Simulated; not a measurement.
Consider the substitution at a C–C bond: `C=CCC=C` + `OBO` → `C=COBO` + `C=CC`.

Gas-phase electronic energies from the program, PBE0-D4/def2-TZVP geometries. CCSD(T)/CBS adds triple-zeta CCSD(T) − MP2 to the extrapolated MP2 energy (def2 sets, frozen cores). This one scheme is used for every species. Functionals use def2-TZVPP. B3LYP here is the variant with VWN-RPA as its local correlation; programs differ in this. One conformer a species, not always the lowest.

| level | ΔE (kcal/mol) | difference from CCSD(T)/CBS |
| --- | --- | --- |
| PBE-D4 | 8.5 | -2.4 |
| PBE0-D4 | 9.2 | -1.7 |
| B3LYP-D4 | 8.5 | -2.4 |
| ωB97M-V | 9.3 | -1.6 |
| PBE | 8.1 | -2.8 |
| r2SCAN | 8.1 | -2.8 |
| PBE0 | 8.9 | -2.0 |
| B3LYP | 7.9 | -3.0 |
| HF/def2-TZVPP | 8.8 | -2.1 |
| MP2/def2-TZVPP | 11.8 | 0.9 |
| CCSD/def2-TZVPP | 10.5 | -0.4 |
| CCSD(T)/def2-TZVPP | 10.5 | -0.4 |
| HF/def2-QZVPP | 8.7 | -2.2 |
| MP2/def2-QZVPP | 12.0 | 1.1 |
| SCS-MP2/def2-QZVPP | 11.2 | 0.3 |
| CCSD/CBS(def2) | 10.9 | 0.0 |
| CCSD(T)/CBS | 10.9 | 0 |

Largest T1 diagnostic among the species: 0.013.

From PBE to PBE0 (25 % exact exchange), in def2-TZVPP and without D4, ΔE moves by +0.8 kcal/mol. In def2-TZVPP, CCSD(T) changes the Hartree–Fock value by +1.7 kcal/mol (the triples alone add +0.0 kcal/mol) and MP2 changes it by +3.0 kcal/mol.

CCSD(T)/CBS has its own doubt, a few kJ/mol and more with outer-core shells, so smaller differences from it don't rank the levels.

Wall times of runs on species here (6 to 13 atoms): PBE-D4/def2-TZVPP single point (4 runs), 1.1 to 3.1 s each; PBE0-D4/def2-TZVP vibrational analysis (3 runs), 38 s to 2.6 min each. They ran on 2 to 4 threads of various AMD EPYC and Arm Neoverse processors (where recorded). Some hosts were shared with other jobs. The program was a development build.
